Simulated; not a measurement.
Polarisability of the francium ion Fr+, [Rn], at imaginary frequency. Method: scalar-relativistic Kohn-Sham, exchange-only LDA, spin-unpolarised, spherical densities, finite nucleus; Fermi nuclear charge, rms radius 5.6951 fm; computed with a radial shooting solver on a logarithmic mesh with Libxc functionals. Response by self-consistent Sternheimer equations with the Hartree and adiabatic exchange-only LDA kernel, the relativistic mass of each level held fixed and spin-orbit coupling left out.

w (hartree)  alpha1(iw) (bohr^3)  alpha2(iw) (bohr^5)
0.00266                    21.29                135.4
0.0143                     21.28                135.3
0.0360                     21.21                135.0
0.0697                     20.99                133.9
0.118                      20.44                131.2
0.186                      19.32                125.5
0.280                      17.37                115.2
0.413                      14.50                98.83
0.605                      10.99                77.06
0.892                      7.493                53.21
1.35                       4.612                31.89
2.12                       2.574                16.28
3.59                       1.253                6.840
6.94                      0.4661                2.152
17.5                      0.1077               0.3827

Static values: alpha1 = 21.29 bohr^3 (3.155 angstrom^3; uncoupled 36.57), alpha2 = 135.4 bohr^5, alpha3 = 1789 bohr^7. C6 = 222.0, C8 = 7366, triple-dipole C9 = 3361 atomic units. One-pole (London) frequency 4 C6 / (3 alpha1^2) = 0.653 hartree, against 0.599 for minus the highest occupied eigenvalue.

Run time: the calculation behind this took 1.9 s of wall time on one thread (processor not recorded).
